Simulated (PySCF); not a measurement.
## A survey of $^{17}$O NMR shifts

In vacuum, non-relativistic Hamiltonian, one conformer, fast rotation and ring inversion assumed for equivalent nuclei. Structure optimised with GFN2-xTB; NMR shieldings at PBE0/pcSseg-1/GIAO; PySCF 2.14.0 with density-fitted response routines.

Shieldings were converted by a linear fit to measured shifts: $^{17}$O (scatter 10.7 ppm rms, 12.2 ppm with the 3 outliers that the fit left out vs liquid water, solution or neat liquid). A few per cent of atoms miss by over 2 rms, more outside the fitted compound classes.

(1) Give the $^{17}$O shifts of `O=CCC[SiH2]C[SiH3]`, `[SiH3]COC1C[SiH2]C1`, `[SiH3]OC1=CC=C[SiH2]/C1=C/Cl`, `C[SiH](C)[SiH2]CC=O`.

(2) Match the shifts 587.3, 260.4, 139.1, 48.4 ppm to `CCO/C([SiH3])=C/[SiH3]`, `O=CCCC[SiH2][SiH3]`, `C[C@H](O)C1[SiH2]C[SiH2]1`, `C=C[Si@H](Cl)[SiH2]c1ccco1`.

## Answers

(1) 
```
                    compound             environment  δ (ppm)
          O=CCC[SiH2]C[SiH3]         aldehyde oxygen    579.1
         [SiH3]COC1C[SiH2]C1            ether oxygen     27.0
[SiH3]OC1=CC=C[SiH2]/C1=C/Cl  oxygen bonded to C, Si     47.5
         C[SiH](C)[SiH2]CC=O         aldehyde oxygen    568.6
```

(2) 587.3: O=CCCC[SiH2][SiH3] (aldehyde oxygen); 260.4: C=C[Si@H](Cl)[SiH2]c1ccco1 (aromatic ring oxygen); 139.1: CCO/C([SiH3])=C/[SiH3] (ether oxygen); 48.4: C[C@H](O)C1[SiH2]C[SiH2]1 (alcohol oxygen).

Time and hardware: 8 timed runs behind this (PBE0/pcSseg-1 NMR shielding; inputs of 19 atoms) took 43 s to 2.1 min of wall time each (median 69 s), on one thread of Arm Neoverse N1 or Arm Neoverse V1. The hosts were shared, so the times are rough.
